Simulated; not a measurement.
Gas-phase reaction R1 + R2 → P1, each structure at its B3LYP-D3(BJ)/def2-TZVP stationary point, reached from a drawn start; harmonic modes at that level show minima.
R1: H atom, charge 0, multiplicity 2.
R2, HF (SMILES F) (charge 0, multiplicity 1):
```xyz
2

F      0.00000     0.00000     0.46226
H      0.00000     0.00000    -0.46226
```
P1, FH2 (SMILES F.[H]) (charge 0, multiplicity 2):
```csv
atom,x (Å),y (Å),z (Å)
F,-1.2751,0.0000,0.0000
H,-0.3476,0.0000,0.0000
H,1.6228,0.0000,0.0000
```

P less R. No zero-point or thermal terms; singlets are restricted closed shells; open shells are unrestricted. One arrangement of each flexible species, with no search for the lowest. No counterpoise correction.

Correlated levels freeze the cores.

The values were computed with an electronic-structure code (Gaussian basis) for Hartree–Fock, density functionals and correlated methods. No computed number here is a measurement.

Total energies in hartree:

| structure | PBE/def2-TZVPPD | PBE0/def2-TZVPPD | CCSD(T)/aug-cc-pVQZ |
|---|---|---|---|
| R1 | -0.499616 | -0.501036 | -0.499948 |
| R2 | -100.396645 | -100.396222 | -100.377333 |
| P1 | -100.897432 | -100.897898 | -100.877629 |

Work out the reaction energy at each level in meV (1 hartree = 27211.38625 meV), and say how far PBE/def2-TZVPPD lies from CCSD(T)/aug-cc-pVQZ.


- PBE/def2-TZVPPD: (-100.897432) − (-0.499616) − (-100.396645) = -0.001171 hartree = -31.9 meV
- PBE0/def2-TZVPPD: (-100.897898) − (-0.501036) − (-100.396222) = -0.000640 hartree = -17.4 meV
- CCSD(T)/aug-cc-pVQZ: (-100.877629) − (-0.499948) − (-100.377333) = -0.000348 hartree = -9.5 meV
PBE/def2-TZVPPD less CCSD(T)/aug-cc-pVQZ: -22.4 meV. CCSD(T)/aug-cc-pVQZ is the level counted from, the highest shown, and no exact or measured value.

The program is a first-principles code.
